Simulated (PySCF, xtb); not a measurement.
In(H)(F)2(OMe2) (C2H7F2InO), SMILES COC.[F][InH][F] (of its parts, which are bonded in the computed structure), neutral, multiplicity 1.

GFN2-xTB run with xtb at its own geometry gives an orbital gap of 4.81 eV and a dipole moment of 5.13 D.

Coordinates come from a PBE-D3(BJ)/def2-SVP optimisation. The def2 effective core potentials stand for the cores of In; spin–orbit coupling is left out.

Problem. What does PBE0/def2-TZVP (PySCF) give? (The exact figures need the calculation; the answer reports its results.)

Solution. gap 8.03 eV (levels -9.02 and -0.98 eV), dipole 4.23 D.
